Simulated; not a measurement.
All-electron atom: the berkelium ion Bk94+ in [He] 2s1 (the NIST ground configuration). Method: scalar-relativistic Kohn-Sham, PBE, spin-unpolarised, spherical densities, point nucleus; without spin polarisation the odd electron is poorly described; computed with a radial shooting solver on a logarithmic mesh with Libxc functionals.

Radial electron density D(r) = 4 pi r^2 rho(r):

```
   r/bohr * D(r) (the largest magnitude, 127, reaches the edge; | marks zero)
0.0008769 |         *
  0.00108 |            *
 0.001329 |               *
  0.00165 |                    *
 0.002031 |                         *
 0.002501 |                               *
 0.003079 |                                     *
 0.003821 |                                           *
 0.004705 |                                                 *
 0.005793 |                                                     *
  0.00719 |                                                      *
 0.008852 |                                                    *
   0.0109 |                                              *
  0.01342 |                                     *
  0.01665 |                           *
   0.0205 |                  *
  0.02525 |            *
  0.03133 |          *
  0.03858 |         *
   0.0475 |        *
  0.05848 |      *
  0.07258 |   *
  0.08936 | *
     0.11 *
   0.1365 *
   0.1681 *
    0.207 *
```

D(r) has 1 maximum, at r = 0.00708 bohr.

Timing: the run behind this took 0.03 s (wall time) on one thread (processor not recorded).
